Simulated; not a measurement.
Ru III, 42 electrons, occupied as [Kr] 4d6 (the NIST ground configuration).

Calculated with a radial shooting solver on a logarithmic mesh with Libxc functionals: scalar-relativistic Kohn-Sham, PBEsol, spin-unpolarised, spherical densities, finite nucleus; Fermi nuclear charge, rms radius 4.4809 fm.

Energy parts (hartree):
total: -4527.42231
kinetic: 4681.31623
electron-nucleus: -10893.25974
Hartree: 1814.98879
exchange-correlation: -130.46759

Orbitals (lengths in bohr, moments of r in powers of bohr; <r^-3> diverges for s and p1/2):
orbital  occ.  eigenvalue (hartree)  <r^-3>
1s          2             -806.4266       -
2s          2             -116.5961       -
2p          6             -104.5263    2998
3s          2             -21.13758       -
3p          6             -17.17144   514.5
3d         10             -10.78382   69.35
4s          2              -3.54347       -
4p          6              -2.43865   79.73
4d          6              -0.88674   6.127

The highest occupied level is 4d at -24.129 eV. For comparison, the ionisation energy in NIST's Atomic Spectra Database is 28.470 eV (semi-empirical). In exact Kohn-Sham theory the highest level is minus the ionisation energy, but local and semilocal functionals leave it too shallow, through self-interaction and a potential that decays too fast; potentials with the right tail come closer. The electron density at the nucleus is 1.123e+05 e/bohr^3 (large components only). Summed over all electrons, <r^2> = 31.06 bohr^2, which gives a Langevin (diamagnetic) susceptibility term of -24.6 x 10^-6 cm^3/mol. The density falls to 0.001 e/bohr^3 at r = 3.48 bohr.

Beside tabulated values, note that spin-unpolarised runs miss the spin-polarisation part of the exchange energy of open shells.

Cost: the calculation behind this took 0.12 s (wall time) on one thread (processor not recorded).
